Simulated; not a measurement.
Consider the ligand exchange at a B–C bond: `BC1C=CN1` + `[OH][AlH][CH2]S` → `B[O][AlH][CH2]S` + `C1=CNC1`.

Computed with an electronic-structure code on PBE0-D4/def2-TZVP structures; ΔE is electronic, products minus reactants. CBS: MP2 limit from def2 TZ/QZ plus the TZ coupled-cluster correction, frozen cores. DFT in def2-TZVPP. B3LYP here is the variant with VWN-RPA as its local correlation; programs differ in this. One conformer a species, not always the lowest.

`BC1C=CN1`:

```xyz
11

B     0.448    0.492    1.191
C    -0.805    0.192    0.344
C     0.081   -1.005    0.015
C     0.237   -0.468   -1.237
N    -0.626    0.577   -1.072
H     0.487    0.124    2.331
H     1.316    1.178    0.733
H    -1.822    0.050    0.695
H     0.247   -1.971    0.459
H     0.815   -0.695   -2.126
H    -0.379    1.525   -1.333
```

`[OH][AlH][CH2]S`:

Cartesian coordinates in Å:
```
O -1.021 -1.585 1.298
Al 0.107 -1.307 0.069
C 0.471 0.515 -0.572
S -0.532 1.698 0.345
H -1.519 -0.889 1.725
H 0.845 -2.564 -0.533
H 1.537 0.729 -0.447
H 0.249 0.563 -1.643
H -0.138 2.841 -0.243
```

`B[O][AlH][CH2]S`:

```xyz
11

B     0.788    2.128   -1.224
O    -0.050    1.437   -0.450
Al   -1.007    0.437    0.503
C    -0.449   -1.419    0.767
S     1.085   -1.775   -0.106
H     1.706    2.723   -0.721
H     0.610    2.155   -2.414
H    -2.314    1.042    1.143
H    -0.336   -1.591    1.843
H    -1.258   -2.070    0.419
H     1.226   -3.067    0.239
```

`C1=CNC1`:

Z-matrix (Å, degrees):
```
C
C 1 1.507
N 1 1.493 2 86.9
H 1 1.093 2 117.2 3 -113.8
H 1 1.093 2 115.6 3 114.2
C 2 1.339 1 89.0 3 -4.1
H 2 1.078 1 134.6 3 168.1
H 3 1.015 1 115.9 2 122.4
H 6 1.084 2 136.9 1 -179.9
```

**Question.** Is it downhill or uphill in electronic energy at CCSD(T)/CBS, and by how much? (Estimate.)

**Answer.** The program gave: Downhill: ΔE = -26.1 kcal/mol.

**Question.** What do these levels give: PBE-D4, B3LYP-D4, MP2/def2-TZVPP, SCS-MP2/def2-TZVPP, CCSD(T)/def2-TZVPP, HF/CBS(def2)? (Best estimate.)

**Answer.** Computed: PBE-D4 -20.9, B3LYP-D4 -28.0, MP2/def2-TZVPP -23.2, SCS-MP2/def2-TZVPP -27.0, CCSD(T)/def2-TZVPP -26.4, HF/CBS(def2) -38.9 kcal/mol.

Largest T1 diagnostic among the species: 0.015.

From PBE to PBE0 (25 % exact exchange), in def2-TZVPP and without D4, ΔE moves by −2.0 kcal/mol. In def2-TZVPP, CCSD(T) changes the Hartree–Fock value by +12.3 kcal/mol (the triples alone add +2.3 kcal/mol) and MP2 changes it by +15.4 kcal/mol.

Wall-clock times of runs on species here (9 to 11 atoms): PBE-D4/def2-TZVPP single point (4 runs), 2.2 to 4 s each on 2 to 4 threads; PBE0-D4/def2-TZVPP single point (4 runs), 2.8 to 4.1 s each on 2 to 4 threads; B3LYP-D4/def2-TZVPP single point (4 runs), 4.3 to 6.5 s each on 2 to 4 threads; PBE0-D4/def2-TZVP relaxation (4 runs), 33 s to 1.7 min each on 2 to 4 threads; CCSD(T)/def2-TZVPP single point (4 runs), 95 s to 5 min each on 2 to 4 threads; PBE0-D4/def2-TZVP vibrational analysis (3 runs), 2.5 to 2.8 min each on 2 threads. They ran on various Arm Neoverse and Intel Xeon processors. The hosts were shared, and the program was a development build.
